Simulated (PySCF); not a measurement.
Spinor energies of Ac⁴⁴⁺ (actinium, charge +44)

Start: [Kr] 4d9; 4d3/2 filled at m_j = -1/2, +1/2, +3/2; 4d5/2 filled at m_j = -5/2, -3/2, -1/2, +1/2, +3/2, +5/2. Calculated with PySCF 2.14 in an uncontracted even-tempered set (16 s from 5.8 bohr⁻², ratio 2.8; 14 p from 7.5 bohr⁻², ratio 2.8; 9 d from 7.5 bohr⁻², ratio 2.8; 3 f from 33 bohr⁻², ratio 3): generalised Hartree-Fock with the X2C-1e Hamiltonian and a Gaussian nucleus; one run each with spin-orbit coupling (SO) screened by Boettger's factors, then bare. This is a chosen level, not necessarily the ground level.

```tsv
spinor shell	electrons	ε, screened SO (eV)	ε, bare SO (eV)	weight of nominal j (bare SO)	rms radius, bare SO (bohr)
1s1/2	2	-109333.2	-109329.7	1.000	0.0161
2s1/2	2	-21972.3	-21971.2	1.000	0.0651
2p1/2	2	-21212.9	-21284.4	1.000	0.0545
2p3/2	4	-17962.4	-17943.6	1.000	0.0639
3s1/2	2	-7022.1	-7021.9	1.000	0.165
3p1/2	2	-6681.7	-6698.1	1.000	0.156
3p3/2	4	-5917.2	-5912.7	1.000	0.174
3d3/2	4	-5382.5	-5395.1	1.000	0.151
3d5/2	6	-5226.8	-5219.1	1.000	0.156
4s1/2	2	-3044.8	-3044.7	1.000	0.341
4p1/2	2	-2886.5	-2891.7	1.000	0.339
4p3/2	4	-2649.7	-2648.3	1.000	0.374
4d3/2	3	-2414.6	-2418.5	0.999	0.356
4d5/2	6	-2366.8	-2364.4	1.000	0.365
```

| quantity | screened SO | bare SO |
| --- | --- | --- |
| E (hartree) | -24504.18524 | -24507.80330 |
| M_J | 3/2 | 3/2 |
| ⟨J²⟩ | 3.750 | 3.750 |
| ⟨L²⟩ | 6.198 | 6.210 |
| ⟨S²⟩ | 0.947 | 0.960 |

Each row is a mean over spinors that exchange with the open shell spreads, by up to 16.215 eV (4p1/2).

Breit and QED terms are absent; they matter most for the inner s and p1/2 levels.

Densities and radii are taken from the X2C orbitals without a picture-change correction, which distorts them close to the nucleus.
